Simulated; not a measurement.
Isoelectronic series with 47 electrons, all held in the configuration [Kr] 4d10 5s1, which need not be the ground one along the series. Calculated with a radial shooting solver on a logarithmic mesh with Libxc functionals: scalar-relativistic Kohn-Sham, r2SCAN, spin-polarised, spherical densities, finite nucleus; open shells are filled with parallel spins first (spin-orbit coupling, left out, can overturn this in heavy ions); meta-GGA in the generalised Kohn-Sham scheme; Fermi nuclear charge, rms radius of each element as measured or else 0.836 A^(1/3) + 0.57 fm. Total energies (hartree) and orbital eigenvalues (eV) (* marks an orbital that is empty in some or all of the ions):

ion    E (hartree)   5s down*      5s up    4d down      4d up
Ag     -5316.67557    -3.4617    -4.9606    -7.5002    -7.7162
Te5+   -6789.69432   -62.8630   -65.7549   -99.5328   -99.9412
La10+   -8468.6258  -158.2116  -162.2645  -244.4778  -245.0193
Sm15+  -10358.8704  -285.8752  -291.0409  -436.0403  -436.7095
Ho20+  -12467.5939  -445.4058  -451.6464  -672.6117  -673.4094
Hf25+  -14803.4192  -637.1971  -644.4700  -953.6065  -954.5363
Ir30+  -17376.7841  -862.1069  -870.3619  -1278.838  -1279.905
Pb35+  -20199.9807  -1121.356  -1130.534  -1648.325  -1649.537
Fr40+  -23287.6265  -1416.522  -1426.558  -2062.208  -2063.574
U45+   -26657.7634  -1749.615  -1760.431  -2520.712  -2522.242
Bk50+  -30333.4958  -2123.210  -2134.723  -3024.116  -3025.822
No55+  -34340.4173  -2540.370  -2552.489  -3572.763  -3574.659
Bh60+  -38713.1728  -3005.090  -3017.719  -4167.022  -4169.123
Cn65+  -43494.0940  -3522.327  -3535.364  -4807.302  -4809.625
Ts70+  -48740.3250  -4098.583  -4111.925  -5494.028  -5496.588

Run times: 15 timed runs behind this took 0.16 to 0.19 s of wall time each (median 0.17 s), on one thread (processor not recorded).
